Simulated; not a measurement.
U36+, 56 electrons, occupied as [Kr] 4d10 4f10.

Method: scalar-relativistic Kohn-Sham, r2SCAN, spin-unpolarised, spherical densities, finite nucleus; meta-GGA in the generalised Kohn-Sham scheme; Fermi nuclear charge, rms radius 5.8571 fm; computed with a radial shooting solver on a logarithmic mesh with Libxc functionals.

Energy parts (hartree):
total: -27282.3391
kinetic: 32146.3095
electron-nucleus: -66422.9074
Hartree: 7416.2787
exchange-correlation: -422.0200

Orbitals (lengths in bohr, moments of r in powers of bohr; <r^-3> diverges for s and p1/2; r(90%) holds 90 % of the orbital's charge):
orbital  occ.  eigenvalue (hartree)       <r^4>  <r^-3>  r(90%)
1s          2             -4311.542   1.962e-07       -  0.0253
2s          2             -845.0721  0.00002682       -  0.0895
2p          6             -710.2858  0.00002439   47550  0.0873
3s          2             -247.5818   0.0009336       -   0.216
3p          6             -209.9522    0.001108   11630   0.227
3d         10             -177.3207   0.0008520    1291   0.213
4s          2             -94.54214     0.01719       -   0.446
4p          6             -81.80341     0.02268    3272   0.479
4d         10             -69.09460     0.02611   342.2   0.498
4f         10             -56.08229     0.02373   80.73   0.490
5s          0             -47.71008      0.1903       -   0.808
5p          0             -42.70120      0.2538    1166   0.869

The highest occupied level is 4f at -1526.1 eV. The electron density at the nucleus is 6.751e+06 e/bohr^3 (large components only). Summed over all electrons, <r^2> = 3.965 bohr^2, which gives a Langevin (diamagnetic) susceptibility term of -3.14 x 10^-6 cm^3/mol. For comparison, the ionisation energy in NIST's Atomic Spectra Database is 1520 eV (theoretical). In exact Kohn-Sham theory the highest level is minus the ionisation energy; the functional's error, spin-orbit coupling or QED terms that a run lacks, the filling of open shells and the uncertainty of a tabulated value can all part the two.

Beside tabulated values, note that spin-unpolarised runs miss the spin-polarisation part of the exchange energy of open shells, and scalar-relativistic runs lack spin-orbit coupling.

Time and hardware: the calculation behind this took 0.1 s on one thread (processor not recorded).
